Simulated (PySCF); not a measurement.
PySCF input file for Al2(mu-OH)2(H)4 (Al₂H₆O₂), SMILES [AlH2][OH].[OH][AlH2] (of the two monomers; the molecule is their bridged dimer), neutral, multiplicity 1, TDDFT-PBE/def2-SVPD. The structure is a stationary point at TPSSh-D3(BJ)/def2-SVP. The geometry has at least one imaginary mode, so it is a saddle point at that level. The isomer is the one that the SMILES or the coordinates give; other isomers of the formula were not compared.

```python
import numpy as np
from pyscf import gto, scf, dft, tdscf

mol = gto.M(
    atom='''
    Al   -0.00000000    0.00000000    1.44434686
    Al    0.00000000   -0.00000000   -1.44434686
    O    -0.00000000    1.19152777   -0.00000000
    H    -0.00000001    2.15583220   -0.00000000
    H     1.38400179    0.00000001    2.21870499
    H    -1.38400178   -0.00000001    2.21870500
    O     0.00000000   -1.19152777    0.00000000
    H     0.00000001   -2.15583220    0.00000000
    H     1.38400178    0.00000001   -2.21870500
    H    -1.38400179   -0.00000001   -2.21870499
    ''',
    basis='def2-SVPD',
    charge=0,
    spin=0,
    symmetry=True,
    max_memory=1600,
    verbose=4,
)
mf = dft.RKS(mol, xc='pbe').density_fit(auxbasis='def2-universal-jkfit')
mf.grids.level = 3
mf.conv_tol = 1e-9
mf.max_cycle = 100
mf.kernel()
mf.grids = dft.Grids(mol).set(level=1).build(with_non0tab=True)  # coarser grid for the response kernel
td = tdscf.TDDFT(mf)
td.singlet = True
td.nstates = 10
td.conv_tol = 1e-4
td.positive_eig_threshold = 1e-6
td.kernel(x0=td.get_init_guess(mf, 15))
td.analyze()
tt = tdscf.TDA(mf)
tt.singlet = False
tt.nstates = 4
tt.conv_tol = 1e-4
tt.positive_eig_threshold = 1e-6
tt.kernel(x0=tt.get_init_guess(mf, 9))
tt.analyze(verbose=3)
```

Log of the run:

```
PySCF version 2.14.0

[INPUT] verbose = 4
[INPUT] num. atoms = 10
[INPUT] num. electrons = 48
[INPUT] charge = 0
[INPUT] spin (= nelec alpha-beta = 2S) = 0
[INPUT] symmetry True subgroup None
[INPUT] Mole.unit = angstrom
[INPUT] Symbol           X                Y                Z      unit          X                Y                Z       unit  Magmom
[INPUT]  1 Al     0.000000000000   0.000000000000   1.444346860000 AA    0.000000000000   0.000000000000   2.729419994276 Bohr   0.0
[INPUT]  2 Al     0.000000000000   0.000000000000  -1.444346860000 AA    0.000000000000   0.000000000000  -2.729419994276 Bohr   0.0
[INPUT]  3 O      0.000000000000   1.191527770000   0.000000000000 AA    0.000000000000   2.251661155114   0.000000000000 Bohr   0.0
[INPUT]  4 H     -0.000000010000   2.155832200000   0.000000000000 AA   -0.000000018897   4.073932428519   0.000000000000 Bohr   0.0
[INPUT]  5 H      1.384001790000   0.000000010000   2.218704990000 AA    2.615384339008   0.000000018897   4.192744782306 Bohr   0.0
[INPUT]  6 H     -1.384001780000  -0.000000010000   2.218705000000 AA   -2.615384320111  -0.000000018897   4.192744801203 Bohr   0.0
[INPUT]  7 O      0.000000000000  -1.191527770000   0.000000000000 AA    0.000000000000  -2.251661155114   0.000000000000 Bohr   0.0
[INPUT]  8 H      0.000000010000  -2.155832200000   0.000000000000 AA    0.000000018897  -4.073932428519   0.000000000000 Bohr   0.0
[INPUT]  9 H      1.384001780000   0.000000010000  -2.218705000000 AA    2.615384320111   0.000000018897  -4.192744801203 Bohr   0.0
[INPUT] 10 H     -1.384001790000  -0.000000010000  -2.218704990000 AA   -2.615384339008  -0.000000018897  -4.192744782306 Bohr   0.0

nuclear repulsion = 223.013359354858
point group symmetry = D2h
symmetry origin: [ 0.00000000e+00  0.00000000e+00 -1.85037171e-17]
symmetry axis x: [ 1.00000000e+00 -5.02826762e-10 -2.51916109e-10]
symmetry axis y: [-5.02826762e-10 -1.00000000e+00 -3.72819492e-16]
symmetry axis z: [-2.51916109e-10  4.47906099e-16 -1.00000000e+00]
num. orbitals of irrep Ag = 33
num. orbitals of irrep B1g = 11
num. orbitals of irrep B2g = 13
num. orbitals of irrep B3g = 14
num. orbitals of irrep Au = 6
num. orbitals of irrep B1u = 25
num. orbitals of irrep B2u = 22
num. orbitals of irrep B3u = 18
number of shells = 62
number of NR pGTOs = 210
number of NR cGTOs = 142
basis = def2-SVPD
ecp = {}


[settings echo left out]
init E= -638.338326030108
HOMO (B3u) = -0.312188124197748  LUMO (B2u) = -0.0785735379130399  gap/eV = 6.35698
cycle= 1 E= -638.161690141408  delta_E= 0.177  |g|= 1.02  |ddm|= 4.67
HOMO (B1g) = -0.128806221927368  LUMO (B2u) = -0.0284929141689698  gap/eV = 2.72966
cycle= 2 E= -637.381089487205  delta_E= 0.781  |g|= 2.21  |ddm|= 2.62
HOMO (B3u) = -0.226004011560171  LUMO (B2u) = -0.0583245083747679  gap/eV = 4.56279
cycle= 3 E= -638.354717996668  delta_E= -0.974  |g|= 0.137  |ddm|= 1.66
HOMO (B3u) = -0.237820057481942  LUMO (B2u) = -0.0521332461391681  gap/eV = 5.05280
cycle= 4 E= -638.361002257467  delta_E= -0.00628  |g|= 0.0314  |ddm|= 0.382
HOMO (B3u) = -0.235709285143365  LUMO (B2u) = -0.0537295602525827  gap/eV = 4.95192
cycle= 5 E= -638.36140029018  delta_E= -0.000398  |g|= 0.0056  |ddm|= 0.112
HOMO (B3u) = -0.23513727674341  LUMO (B2u) = -0.0534823013078038  gap/eV = 4.94308
cycle= 6 E= -638.361408306921  delta_E= -8.02e-06  |g|= 0.00131  |ddm|= 0.0218
HOMO (B3u) = -0.23522947674366  LUMO (B2u) = -0.0535267714811303  gap/eV = 4.94438
cycle= 7 E= -638.361408716676  delta_E= -4.1e-07  |g|= 0.000121  |ddm|= 0.00168
HOMO (B3u) = -0.23525557382249  LUMO (B2u) = -0.053543390506706  gap/eV = 4.94464
cycle= 8 E= -638.36140872141  delta_E= -4.73e-09  |g|= 1.36e-05  |ddm|= 0.000666
HOMO (B3u) = -0.23525428454077  LUMO (B2u) = -0.05354314433592  gap/eV = 4.94461
cycle= 9 E= -638.36140872148  delta_E= -6.97e-11  |g|= 1.37e-06  |ddm|= 4.12e-05
HOMO (B3u) = -0.235253872806472  LUMO (B2u) = -0.0535428472626687  gap/eV = 4.94461
Extra cycle  E= -638.361408721479  delta_E= 1.48e-12  |g|= 1.78e-06  |ddm|= 4.86e-06
converged SCF energy = -638.361408721479
tot grids = 37896
Overwritten attributes  positive_eig_threshold  of <class 'pyscf.tdscf.rks.CasidaTDDFT'>


******** <class 'pyscf.tdscf.rks.CasidaTDDFT'> for <class 'pyscf.df.df_jk.DFSymAdaptedRKS'> ********
nstates = 10 singlet
deg_eia_thresh = 1.000e-03
wfnsym = None
conv_tol = 0.0001
eigh lindep = 1e-12
eigh level_shift = 0
eigh max_cycle = 100


Excitation energies (eV)
[4.98796995 5.35638978 5.50918004 5.85483678 6.24113424 6.45658141
 6.61002233 6.79797682 6.89215388 6.97515618]

** Singlet excitation energies and oscillator strengths **
Excited State   1:  B1g      4.98797 eV    248.57 nm  f=0.0000
      24 -> 25       -0.70661
Excited State   2:   Au      5.35639 eV    231.47 nm  f=0.0000
      23 -> 25       -0.70569
Excited State   3:  B3u      5.50918 eV    225.05 nm  f=0.0003
      24 -> 26       -0.70530
Excited State   4:  B2g      5.85484 eV    211.76 nm  f=0.0000
      23 -> 26        0.70527
Excited State   5:   Au      6.24113 eV    198.66 nm  f=0.0000
      24 -> 27       -0.70543
Excited State   6:  B3g      6.45658 eV    192.03 nm  f=0.0000
      22 -> 25       -0.70467
Excited State   7:  B1g      6.61002 eV    187.57 nm  f=0.0000
      23 -> 27        0.70497
Excited State   8:  B3u      6.79798 eV    182.38 nm  f=0.0271
      23 -> 29        0.10759
      24 -> 28       -0.66142
      24 -> 30       -0.19046
Excited State   9:  B2g      6.89215 eV    179.89 nm  f=0.0000
      23 -> 28       -0.17806
      24 -> 29        0.68312
Excited State  10:  B3u      6.97516 eV    177.75 nm  f=0.1208
      21 -> 25        0.14452
      24 -> 28       -0.15748
      24 -> 30        0.66661

** Transition electric dipole moments (AU) **
state          X           Y           Z        Dip. S.      Osc.
  1        -0.0000      0.0000     -0.0000      0.0000      0.0000
  2        -0.0000      0.0000     -0.0000      0.0000      0.0000
  3         0.0431      0.0000      0.0000      0.0019      0.0003
  4         0.0000     -0.0000      0.0000      0.0000      0.0000
  5        -0.0000      0.0000     -0.0000      0.0000      0.0000
  6        -0.0000      0.0000      0.0000      0.0000      0.0000
  7         0.0000     -0.0000      0.0000      0.0000      0.0000
  8        -0.4031      0.0000     -0.0000      0.1625      0.0271
  9         0.0000     -0.0000     -0.0000      0.0000      0.0000
 10        -0.8407      0.0000      0.0000      0.7069      0.1208

** Transition velocity dipole moments (imaginary part, AU) **
state          X           Y           Z        Dip. S.      Osc.
  1         0.0000      0.0000     -0.0000      0.0000      0.0000
  2        -0.0000      0.0000      0.0000      0.0000      0.0000
  3         0.0203      0.0000     -0.0000      0.0004      0.0014
  4         0.0000     -0.0000      0.0000      0.0000      0.0000
  5         0.0000      0.0000      0.0000      0.0000      0.0000
  6        -0.0000      0.0000      0.0000      0.0000      0.0000
  7         0.0000     -0.0000      0.0000      0.0000      0.0000
  8        -0.1078      0.0000      0.0000      0.0116      0.0310
  9        -0.0000     -0.0000     -0.0000      0.0000      0.0000
 10        -0.2405     -0.0000      0.0000      0.0578      0.1504

** Transition magnetic dipole moments (imaginary part, AU) **
state          X           Y           Z
  1         0.0000     -0.0000      1.1862
  2        -0.0000     -0.0000     -0.0000
  3        -0.0000      0.0000     -0.0000
  4        -0.0000      1.0034     -0.0000
  5         0.0000     -0.0000      0.0000
  6         1.8629      0.0000     -0.0000
  7        -0.0000      0.0000     -1.1748
  8        -0.0000      0.0000     -0.0000
  9        -0.0000      0.0849     -0.0000
 10        -0.0000     -0.0000     -0.0000
Overwritten attributes  positive_eig_threshold  of <class 'pyscf.tdscf.rks.TDA'>


******** <class 'pyscf.tdscf.rks.TDA'> for <class 'pyscf.df.df_jk.DFSymAdaptedRKS'> ********
nstates = 4 triplet
deg_eia_thresh = 1.000e-03
wfnsym = None
conv_tol = 0.0001
eigh lindep = 1e-12
eigh level_shift = 0
eigh max_cycle = 100


Excitation energies (eV)
[4.81493004 5.14941652 5.37806684 5.7423851 ]

** Triplet excitation energies and oscillator strengths **
Excited State   1:  B1g      4.81493 eV    257.50 nm  f=0.0000
Excited State   2:   Au      5.14942 eV    240.77 nm  f=0.0000
Excited State   3:  B3u      5.37807 eV    230.54 nm  f=0.0000
Excited State   4:  B2g      5.74239 eV    215.91 nm  f=0.0000
```

The run converged.
